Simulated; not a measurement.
Computed with an electronic-structure code on PBE0-D4/def2-TZVP structures; ΔE is electronic, products minus reactants. CBS: MP2 limit from def2 TZ/QZ plus the TZ coupled-cluster correction, frozen cores. Functionals use def2-TZVPP. B3LYP here is the variant with VWN-RPA as its local correlation; programs differ in this. HSE06 is defined as in plane-wave codes. For Ge outer-core shells are correlated without core-valence functions, which leaves a few kJ/mol of doubt a bond. Scalar relativity is left out up to krypton. One conformer a species, not always the lowest.

Reaction (ligand exchange at the Si–C bond): `CC(C)(C)C[SiH3]` + `[OH][GeH]([F])[F]` → `[F][GeH]([F])[O][SiH3]` + `CC(C)(C)C`

| level | ΔE (kJ/mol) |
| --- | --- |
| r2SCAN-D4 | -107.8 |
| HSE06-D4 | -99.6 |
| BHLYP-D4 | -121.3 |
| PBE-QIDH | -109.0 |
| BLYP | -115.4 |
| B3LYP | -118.6 |
| CCSD(T)/def2-SVP | -108.6 |
| MP2/CBS(def2) | -111.0 |

Problem. What does CCSD(T)/CBS give? (Best estimate.)

Solution. The program gave: -110.5 kJ/mol. The listed levels differ from it by 2.7, 10.9, -10.8, 1.5, -4.9, -8.1, 1.9, -0.5 kJ/mol.

Largest T1 diagnostic among the species: 0.012.

Leaving LDA and LC-ωPBE aside and taking each functional with its dispersion term where it has one, the values, not all of them listed here, spread over 31.4 kJ/mol, from BHLYP-D4 to revPBE-D4. LDA lies +8.3 kJ/mol from PBE without D4. From PBE to PBE0 (25 % exact exchange), in def2-TZVPP and without D4, ΔE moves by −6.0 kJ/mol.

CCSD(T)/CBS has its own doubt, a few kJ/mol and more with outer-core shells, so smaller differences from it don't rank the levels.

Wall-clock times of runs on species here (6 to 20 atoms): revPBE-D4/def2-TZVPP single point (4 runs), 2.2 to 15 s each on 2 to 4 threads, plus one NVIDIA H100 GPU for 2 of the runs; PBE0-D4/def2-TZVP vibrational analysis, 73 s on 2 threads. The processor was AMD EPYC 7R13 (where recorded). Some hosts and some GPUs were shared, so the times are rough. The program was a development build.
